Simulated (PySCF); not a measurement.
C₃H₆GeO, SMILES [CH3][Ge@H]1[CH]=C[O]1. Atoms are numbered in the order given.

```xyz
11

C      2.0395     0.3280    -0.2290
Ge     0.2346     0.0524     0.4558
C     -1.3015     0.9357    -0.3250
C     -1.5890    -0.2546    -0.9027
O     -0.6922    -1.2310    -0.5948
H      2.5103     1.1842     0.2788
H      1.9934     0.5299    -1.3082
H      2.6536    -0.5671    -0.0485
H      0.2224    -0.3776     1.9387
H     -1.8267     1.8859    -0.3801
H     -2.4173    -0.5378    -1.5669
```

Coordinates come from a B3LYP-D3(BJ)/def2-SVP optimisation. The structure was generated by enumeration; whether it is a known compound was not checked.

Method: r2SCAN/def2-TZVP (PySCF).

Atomic charges (e):

| atom | Mulliken | Löwdin | IAO | meta-Löwdin |
|---|---|---|---|---|
| C1 | -0.46 | -0.49 | ___ | -0.56 |
| Ge2 | 0.51 | 0.55 | 1.00 | 0.86 |
| C3 | -0.46 | -0.36 | -0.55 | -0.47 |
| C4 | 0.20 | -0.31 | 0.09 | 0.12 |
| O5 | -0.45 | 0.02 | -0.58 | -0.56 |
| H6 | 0.13 | 0.13 | ___ | 0.14 |
| H7 | 0.15 | 0.13 | ___ | 0.14 |
| H8 | 0.14 | 0.13 | ___ | 0.14 |
| H9 | 0.00 | -0.05 | ___ | -0.07 |
| H10 | 0.12 | 0.12 | 0.16 | 0.14 |
| H11 | 0.10 | 0.12 | ___ | 0.12 |

Task: Some entries are withheld; supply them. (An estimate is asked for; the answer gives what the named calculation found.)

Result: 
- C1, IAO: -0.70
- H6, IAO: 0.17
- H7, IAO: 0.17
- H8, IAO: 0.17
- H9, IAO: -0.09
- H11, IAO: 0.15
